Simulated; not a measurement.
Values are calculated unless marked as measured or tabulated.
Bk, configuration [Rn] 5f9 7s2 (the NIST ground configuration). Level of theory: non-relativistic Kohn-Sham, TPSS, spin-polarised, spherical densities, point nucleus; open shells are filled with parallel spins first (spin-orbit coupling, left out, can overturn this in heavy ions); meta-GGA in the generalised Kohn-Sham scheme; relativity is left out, which matters for an element this heavy (a radial shooting solver on a logarithmic mesh with Libxc functionals).

Radial electron density D(r) = 4 pi r^2 rho(r):

r (bohr)   D(r) (e/bohr)   spin D(r)
0.0008416          4.990  0.00000539
0.0009955          6.777  0.00000731
0.001168           9.026  0.00000973
0.001382           12.12   0.0000130
0.001622           15.93   0.0000171
0.001918           21.05   0.0000226
0.002251           27.17   0.0000290
0.002663           35.11   0.0000373
0.003125           44.22   0.0000466
0.003697           55.42   0.0000577
0.004339           67.45   0.0000691
0.005091           80.40   0.0000805
0.006023           94.19   0.0000910
0.007068           106.5   0.0000977
0.008361           117.0   0.0000986
0.009811           123.7   0.0000912
0.01161            126.3   0.0000718
0.01362            124.7   0.0000400
0.01611            120.7  -0.0000114
0.01891            117.6  -0.0000865
0.02237            119.3   -0.000216
0.02625            128.4   -0.000427
0.03105            145.6   -0.000777
0.03644            164.7    -0.00115
0.04276            178.9    -0.00106
0.05058            181.7     0.00142
0.05936            172.8      0.0106
0.07021            160.4      0.0378
0.0824             157.5      0.0979
0.09747            167.7       0.224
0.1144             178.6       0.429
0.1353             173.1       0.744
0.1588             149.3        1.09
0.1878             125.2        1.39
0.2204             122.7        1.44
0.2587             133.8        1.15
0.306              131.7       0.545
0.3591             103.8      0.0442
0.4248             66.55       0.125
0.4985             47.31        1.09
0.5897             45.81        2.81
0.692              46.26        4.45
0.8186             38.49        5.39
0.9606             27.26        5.23
1.136              18.33        4.25
1.333              13.61        3.01
1.577              10.23        1.77
1.851              7.085       0.891
2.172              4.219       0.363
2.57               2.099       0.111
3.016              1.075      0.0312
3.567             0.6973     0.00918
4.186             0.5933     0.00102
4.952             0.4888    -0.00451
5.811             0.3337    -0.00672
6.874             0.1683    -0.00522
8.067            0.06914    -0.00297
9.543            0.02080    -0.00124
11.2            0.004875   -0.000384
13.25          0.0007337  -0.0000740

D(r) has 5 maxima, at r = 0.0117, 0.0482, 0.120, 0.278, 0.654 bohr, and minima at 0.0198, 0.0785, 0.207, 0.549 bohr, inside which lie 1.91, 11.37, 31.14, 62.28 electrons.

Time and hardware: the calculation behind this needed 0.38 s of wall time on one thread (processor not recorded).
